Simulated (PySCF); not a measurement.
**Structure elucidation problem**

Molecular formula: C$_{4}$H$_{11}$NO$_{3}$Si. Simulated spectra:

1H NMR (600 MHz, computed): δ 8.41 (s, 1H), 5.02 (s, 1H), 4.06 (s, 6H), 3.00 (s, 3H).

13C{1H} NMR (computed): δ 176.1 (CH), 53.4 (CH3, 2C), 29.0 (CH3).

Level of theory: PBE0/pcSseg-1 with gauge-including orbitals, GFN2-xTB geometry, in PySCF (non-relativistic, a single conformation, gas phase, fast rotation and ring inversion assumed for equivalent nuclei).

Chemical shifts δ = σref − σ; 1H and 13C against TMS, all at this level.

Problem. Which candidate is it?
A. CN[Si@@H](O)O[C@H](C)C=O
B. CO[Si@@H](N)O[C@@H](C)C=O
C. CN(C)[SiH2]OCC(=O)O
D. CO[SiH](OC)N(C)C=O

Solution. D. 

The formula gives 1 degree of unsaturation (no ring in the answer). 3 carbon signals for 4 carbons: some carbons are equivalent by symmetry or fast rotation. Carbon types of the structure: 1 × CH, 3 × CH3, leaving 1 H on heteroatoms. δC 176.1: amide carbonyl carbon; lone-pair donation from the attached heteroatom keeps it upfield of a ketone carbonyl. δC 53.4: methyl carbon bonded to O; deshielded by the electronegative neighbour. δC 29.0: methyl carbon bonded to N; pulled downfield by the heteroatom. δH 4.06: hydrogen on a methyl carbon bonded to O; its carbon carries O, an electronegative neighbour. δH 3.00: hydrogen on a methyl carbon bonded to N; its carbon carries N, hence the downfield position.

The others: CN(C)[SiH2]OCC(=O)O would give 3 signals for carbon-bound and other non-exchanging H, not 4; CO[Si@@H](N)O[C@@H](C)C=O would give 4 carbon signals, not 3; CN[Si@@H](O)O[C@H](C)C=O would give 4 carbon signals, not 3.

Shifts are as computed. Against solution values, carbons near 30 ppm lie about +3 ppm off and those near 130 ppm about +5 ppm. Of 1309 compounds with measured shifts, 239 miss one by over three times the rms of a fit or turn the order of signals round; such compounds aren't used in these exercises. No couplings were computed; multiplicities are counted from neighbouring protons, with m where these are inequivalent, close in shift, in a saturated or five-membered ring or joined by F or P, and br s for small geminal =CH2 splittings.

Run times: 4 timed runs behind this (PBE0/pcSseg-1 NMR shielding; inputs of 20 atoms) took 47 to 83 s of wall time each, on one thread of Arm Neoverse N1 or Arm Neoverse V1. The hosts were shared, so the times are rough.
